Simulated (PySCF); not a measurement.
Vertical excitations of a molecule C₅H₆O₂ from TDDFT-PBE/def2-SVPD (PySCF), as energy in eV (oscillator strength): 3.53 (0.036), 4.27 (0.003), 5.35 (0.067), 5.56 (0.004), 5.72 (0.001), 6.12 (0.048), 6.15 (0.015), 6.24 (0.005), 6.28 (0.004), 6.36 (0.013). Lowest triplet (TDA): 3.07 eV. Geometry optimised at PBE0-D3(BJ)/def2-SVP. One conformer was computed; it need not be the lowest.

Problem. Identify the compound among the candidates.
A. C[C@@]1(C=O)C=CO1
B. O=CCC1=COC1
C. C#C[C@H](C)C(=O)O
D. C=C1OCOC1=C

Solution. B, O=CCC1=COC1
